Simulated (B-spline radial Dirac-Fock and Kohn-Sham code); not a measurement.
## EELS cross sections of the Rn N1 (4s) edge

System: the Rn atom, [Xe] 4f14 5d10 6s2 6p6. Calculated with a radial finite-basis atomic code, using the first Born approximation with generalised oscillator strengths from a Dirac-Hartree-Slater potential (longitudinal and transverse terms; continuum final states only, so no white lines or fine structure). The edge is taken at 1097.0 eV (tabulated value).

Generalised oscillator strength df/dE of the whole subshell in 10⁻³ per eV, against momentum transfer:

| q (1/a₀) | 20 eV above | 30 eV above | 125 eV above | 200 eV above |
| --- | --- | --- | --- | --- |
| 0.0400 | 0.340 | 0.341 | 0.312 | 0.294 |
| 0.0695 | 0.340 | 0.341 | 0.312 | 0.294 |
| 0.121 | 0.340 | 0.341 | 0.312 | 0.294 |
| 0.210 | 0.340 | 0.341 | 0.312 | 0.294 |
| 0.365 | 0.341 | 0.341 | 0.312 | 0.295 |
| 0.634 | 0.342 | 0.342 | 0.314 | 0.296 |
| 1.10 | 0.344 | 0.343 | 0.317 | 0.300 |
| 1.91 | 0.351 | 0.348 | 0.328 | 0.314 |
| 3.33 | 0.363 | 0.355 | 0.358 | 0.358 |
| 5.78 | 0.386 | 0.379 | 0.424 | 0.482 |
| 10.0 | 0.447 | 0.418 | 0.412 | 0.469 |
| 17.5 | 0.0273 | 0.0234 | 0.0226 | 0.0264 |
| 30.3 | 0.00205 | 0.00183 | 0.00173 | 0.00184 |

As q goes to zero the values tend to the optical oscillator strength. At 200 eV above the edge the largest value on this grid is at q = 5.78 per a₀; a free electron at rest would take up the loss of 1297 eV at q = 9.76 per a₀, where the Bethe ridge forms once the loss is well above the edge energy.
